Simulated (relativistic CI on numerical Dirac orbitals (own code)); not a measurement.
## Calculated levels, Fr59+

Computed by Dirac-Coulomb-Breit CI, KLI orbitals optimised for each configuration, model QED, unscaled Slater integrals (own radial code, finite nucleus).

Configuration list (outside the closed core [Ne]): 3s2 3p6 3d10, 3s2 3p6 3d9 4s, 3s2 3p6 3d9 4p, 3s2 3p6 3d9 4d, 3s2 3p5 3d10 4s, 3s2 3p6 3d9 4f, 3s2 3p5 3d10 4p, 3s2 3p6 3d8 4s2, 3s2 3p5 3d10 4d, 3s2 3p6 3d8 4s 4p, 3s 3p6 3d10 4s, 3s2 3p6 3d9 5s, 3s2 3p5 3d10 4f, 3s2 3p6 3d8 4p2, 3s2 3p6 3d8 4s 4d, 3s2 3p6 3d9 5p. Levels of other configurations are missing.

| No. | Configuration | Term | J | E (Ry) | % | Next component (%) | Landé g |
| --- | --- | --- | --- | --- | --- | --- | --- |
| 1 | 3s2 3p6 3d10 | 1S | 0 | 0.000 | 100 |  |  |
| 2 | 3s2 3p6 3d9 4s | 3D | 3 | 173.646 | 100 |  | 1.319 |
| 3 | 3s2 3p6 3d9 4s | 1D | 2 | 173.826 | 59 | 41 3D | 1.052 |
| 4 | 3s2 3p6 3d9 4p | 3P° | 2 | 183.219 | 50 | 34 3D° | 1.282 |
| 5 | 3s2 3p6 3d9 4p | 3F° | 3 | 183.310 | 45 | 33 1F° | 1.094 |
| 6 | 3s2 3p6 3d9 4s | 3D | 1 | 184.313 | 100 |  | 0.480 |
| 7 | 3s2 3p6 3d9 4s | 3D | 2 | 184.420 | 59 | 41 1D | 1.082 |
| 8 | 3s2 3p6 3d9 4p | 3F° | 2 | 193.865 | 76 | 18 1D° | 0.747 |
| 9 | 3s2 3p6 3d9 4p | 3D° | 1 | 194.205 | 50 | 31 1P° | 0.826 |
| 10 | 3s2 3p6 3d9 4p | 3F° | 4 | 201.046 | 100 |  | 1.237 |
| 11 | 3s2 3p6 3d9 4p | 1D° | 2 | 201.217 | 48 | 40 3P° | 1.190 |
| 12 | 3s2 3p6 3d9 4p | 1P° | 1 | 201.327 | 61 | 31 3P° | 1.098 |
| 13 | 3s2 3p6 3d9 4p | 3D° | 3 | 201.529 | 72 | 26 1F° | 1.227 |
| 14 | 3s2 3p6 3d9 4p | 3P° | 0 | 211.431 | 100 |  |  |
| 15 | 3s2 3p6 3d9 4p | 3P° | 1 | 211.814 | 49 | 43 3D° | 1.022 |
| 16 | 3s2 3p6 3d9 4p | 3F° | 3 | 211.846 | 53 | 40 1F° | 1.054 |
| 17 | 3s2 3p6 3d9 4p | 3D° | 2 | 212.087 | 54 | 21 1D° | 1.054 |
| 18 | 3s2 3p6 3d9 4d | 3P | 1 | 214.633 | 47 | 39 3S | 1.557 |
| 19 | 3s2 3p6 3d9 4d | 3G | 4 | 215.080 | 51 | 40 1G | 1.034 |
| 20 | 3s2 3p6 3d9 4d | 3D | 2 | 215.221 | 50 | 29 3P | 1.175 |
| 21 | 3s2 3p6 3d9 4d | 3F | 3 | 215.451 | 49 | 22 1F | 1.075 |
| 22 | 3s2 3p6 3d9 4d | 1P | 1 | 218.540 | 57 | 24 3S | 1.144 |
| 23 | 3s2 3p6 3d9 4d | 3G | 5 | 218.694 | 100 |  | 1.188 |
| 24 | 3s2 3p6 3d9 4d | 3D | 3 | 219.081 | 61 | 36 1F | 1.184 |
| 25 | 3s2 3p6 3d9 4d | 1D | 2 | 219.200 | 48 | 43 3P | 1.174 |
| 26 | 3s2 3p6 3d9 4d | 3F | 4 | 219.256 | 81 | 19 1G | 1.190 |
| 27 | 3s2 3p5 3d10 4s | 3P° | 2 | 219.832 | 99 |  | 1.484 |
| 28 | 3s2 3p5 3d10 4s | 1P° | 1 | 220.147 | 66 | 33 3P° | 1.150 |
| 29 | 3s2 3p6 3d9 4d | 3P | 0 | 221.195 | 79 | 21 1S |  |
| 30 | 3s2 3p6 3d9 4d | 3D | 1 | 225.651 | 53 | 37 1P | 0.811 |
| 31 | 3s2 3p6 3d9 4d | 3G | 3 | 225.682 | 83 | 16 1F | 0.784 |
| 32 | 3s2 3p6 3d9 4d | 3F | 2 | 226.221 | 66 | 29 1D | 0.788 |
| 33 | 3s2 3p6 3d9 4d | 3P | 1 | 229.082 | 41 | 15 3S | 1.436 |
| 34 | 3s2 3p5 3d10 4p | 3D | 2 | 229.438 | 37 | 24 1D | 1.158 |
| 35 | 3s2 3p6 3d9 4d | 1S | 0 | 229.451 | 77 | 21 3P |  |
| 36 | 3s2 3p6 3d9 4d | 3G | 4 | 229.509 | 49 | 40 1G | 1.040 |
| 37 | 3s2 3p5 3d10 4p | 3P | 1 | 229.626 | 36 | 21 3S | 1.504 |
| 38 | 3s2 3p6 3d9 4d | 3D | 2 | 229.785 | 39 | 15 3P | 1.139 |
| 39 | 3s2 3p6 3d9 4d | 3F | 3 | 229.863 | 51 | 25 1F | 1.075 |
| 40 | 3s2 3p6 3d9 4f | 3P° | 0 | 232.651 | 100 |  |  |
| 41 | 3s2 3p6 3d9 4f | 3P° | 1 | 232.974 | 70 | 30 3D° | 1.192 |
| 42 | 3s2 3p6 3d9 4f | 3H° | 5 | 233.306 | 52 | 44 1H° | 1.013 |
| 43 | 3s2 3p6 3d9 4f | 3D° | 2 | 233.455 | 56 | 24 3F° | 1.092 |
| 44 | 3s2 3p6 3d9 4f | 3F° | 3 | 233.740 | 55 | 20 3D° | 1.060 |
| 45 | 3s2 3p6 3d9 4f | 3G° | 4 | 233.822 | 51 | 25 1G° | 1.022 |

Energies count from the lowest computed level; ° marks odd parity.

The mean weight of the leading LS term, summed over parents, in these 45 levels is 64 %, and that of the leading jj configuration (from the same eigenvectors) 96 %, so jj coupling describes them better and the LS labels are nominal.

At this charge energies of transitions that change n are usually good to better than 1 %, and those within a shell (Δn = 0) to a few per cent.

LS names give the leading component of a level, which can be under half, so a name can repeat, a term be missing and a line seem to break the LS rules.

Time and hardware: the run behind this took 0.98 s of wall time on one thread (processor not recorded).
